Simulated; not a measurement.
Species: He I. Configuration: 2p2 (not the ground configuration). Calculated with a radial shooting solver on a logarithmic mesh with Libxc functionals: scalar-relativistic Kohn-Sham, PBE, spin-polarised, spherical densities, finite nucleus; open shells are filled with parallel spins first; Gaussian nuclear charge, rms radius 1.6755 fm.

Normalised radial functions P(r) = r R(r), r in bohr:

| r | 1s up | 2p up |
|---|---|---|
| 0.0305 | 0.1549 | 0.0008 |
| 0.04068 | 0.2024 | 0.0014 |
| 0.05426 | 0.2627 | 0.0025 |
| 0.07295 | 0.3403 | 0.0044 |
| 0.09729 | 0.4324 | 0.0076 |
| 0.1298 | 0.5406 | 0.0131 |
| 0.1731 | 0.6614 | 0.0223 |
| 0.2308 | 0.7863 | 0.0375 |
| 0.3079 | 0.9003 | 0.0620 |
| 0.4106 | 0.9829 | 0.1001 |
| 0.5521 | 1.0099 | 0.1591 |
| 0.7364 | 0.9512 | 0.2389 |
| 0.9821 | 0.7949 | 0.3377 |
| 1.31 | 0.5685 | 0.4438 |
| 1.747 | 0.3314 | 0.5315 |
| 2.33 | 0.1475 | 0.5640 |
| 3.108 | 0.0459 | 0.5124 |
| 4.179 | 0.0084 | 0.3786 |
| 5.573 | 0.0009 | 0.2243 |
| 7.433 | 0.0000 | 0.1024 |
| 9.914 | 0.0000 | 0.0327 |

1s up (empty): eigenvalue -39.228 eV, 0 radial nodes, <r> = 0.789 bohr, 90 % of the charge inside 1.40 bohr. 2p up: eigenvalue -3.379 eV, 0 radial nodes, <r> = 3.01 bohr, 90 % of the charge inside 4.95 bohr.

Run time: the calculation behind this took 0.04 s of wall time on one thread of AMD EPYC 7R43. The host was shared, so the time is rough.
